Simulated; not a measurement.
Ideal-gas functions of Cl₂GeH₂Se (`[Cl][GeH]([Cl])[SeH]`) at 400 K and 1 bar, from a frequency run at PBE0-D4/def2-TZVP.

Molar mass 224.49 g/mol, point group Cs (symmetry number 1), electronic degeneracy 1, moments of inertia 238.746, 456.116, 631.883 u Å². Harmonic wavenumbers (cm⁻¹, unscaled): 89, 129, 146, 158, 294, 425, 434, 606, 699, 748, 2190, 2446.

Use S(trans) = R[1.5 ln M + 2.5 ln T − 1.1517]; rotational temperatures θ = 24.2544 K / I; S(rot) = R[ln(√π/σ · √(T³/θAθBθC)) + 1.5]; for each mode x = 1.438777 ν̃/T, S = R[x/(eˣ − 1) − ln(1 − e⁻ˣ)] and H = RT x/(eˣ − 1); 1 cm⁻¹ = 0.0119627 kJ/mol; R = 8.31446 J/(mol·K).

By hand: the entropy, in J/(mol·K).

Translation 182.5. Rotation: θ = 0.1016, 0.0532, 0.0384 K, giving 127.2. Vibration, mode by mode: 17.82, 14.77, 13.76, 13.12, 8.23, 5.55, 5.41, 3.31, 2.54, 2.21, 0.03, 0.01, in all 86.8. Electronic 0.0. Sum 396.5 J/(mol·K).

By hand: H − E and G − E in kJ/mol, counted from the electronic energy.

Zero-point energy ½ × 8364 × 0.0119627 = 50.0; thermal vibration 17.4; translation, rotation and pV give 4 RT = 13.3. H − E = 80.7 kJ/mol, and G − E = 80.7 − 400 × 396.5/1000 = -77.9 kJ/mol.

Vibration gives 22 % of the entropy, 46.4 J/(mol·K) of it from the modes under 150 cm⁻¹: soft modes count most, and the harmonic formula is weakest for them. The sum counts one conformer and one mirror image; others add a mixing term.

Wall times of runs on this molecule (6 atoms): PBE0-D4/def2-TZVP relaxation, 30 s; PBE0-D4/def2-TZVP vibrational analysis, 2.1 min. They ran on 4 threads (processor not recorded). The program was a development build.
